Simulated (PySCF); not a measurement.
## A survey of ²⁹Si NMR shifts

Computational details: shieldings: GIAO PBE0/pcSseg-1, coordinates at the GFN2-xTB level, in PySCF (non-relativistic, one averaged value for each set of equivalent atoms, one conformer, no solvent).

Shieldings were converted by a linear fit to measured shifts: ²⁹Si (scatter 8.9 ppm rms, 25.8 ppm with the 6 outliers that the fit left out vs TMS, solution or neat liquid). A few per cent of atoms miss by over 2 rms, more outside the fitted compound classes.

(1) Give the ²⁹Si shifts of `N#CCC1=C[Si@H](N[SiH3])C=C1`, `C[Si@@](N)([SiH3])C(F)=C(F)F`, `O[Si@H]1OC[C@H](Cl)CO1`.

(2) Match the shifts -31.7, -46.6, -63.4 ppm to `N#C[C@@]12C[C@@H]1[C@@]2([SiH3])C(F)F`, `Cl[Si@H]1OCCOCO1`, `O=C(O)[SiH2]OCCCl`.

Results:

(1) 
| compound | environment | δ (ppm) |
| --- | --- | --- |
| [N:1]#[C:2][CH2:3][C:4]1=[CH:5][Si@H:6]([NH:7][SiH3:8])[CH:9]=[CH:10]1 | Si6: silicon bonded to 2 C, N, H, in a 5-membered ring | -19.5 |
| [N:1]#[C:2][CH2:3][C:4]1=[CH:5][Si@H:6]([NH:7][SiH3:8])[CH:9]=[CH:10]1 | Si8: silicon bonded to N, 3 H | -51.0 |
| [CH3:1][Si@@:2]([NH2:3])([SiH3:4])[C:5]([F:6])=[C:7]([F:8])[F:9] | Si2: silicon bonded to 2 C, N, Si | -23.7 |
| [CH3:1][Si@@:2]([NH2:3])([SiH3:4])[C:5]([F:6])=[C:7]([F:8])[F:9] | Si4: silicon bonded to Si, 3 H | -105.6 |
| O[Si@H]1OC[C@H](Cl)CO1 | silicon bonded to 3 O, H, in a 6-membered ring | -55.7 |

(2) -31.7: Cl[Si@H]1OCCOCO1 (silicon bonded to Cl, 2 O, H, in a 7-membered ring); -46.6: O=C(O)[SiH2]OCCCl (silicon bonded to C, O, 2 H); -63.4: N#C[C@@]12C[C@@H]1[C@@]2([SiH3])C(F)F (silicon bonded to C, 3 H).

Time and hardware: 6 timed runs behind this (PBE0/pcSseg-1 NMR shielding; inputs of 15 to 20 atoms) needed 62 s to 2.1 min of wall time each (median 67 s), on one thread of Arm Neoverse N1. The hosts were shared with other jobs.
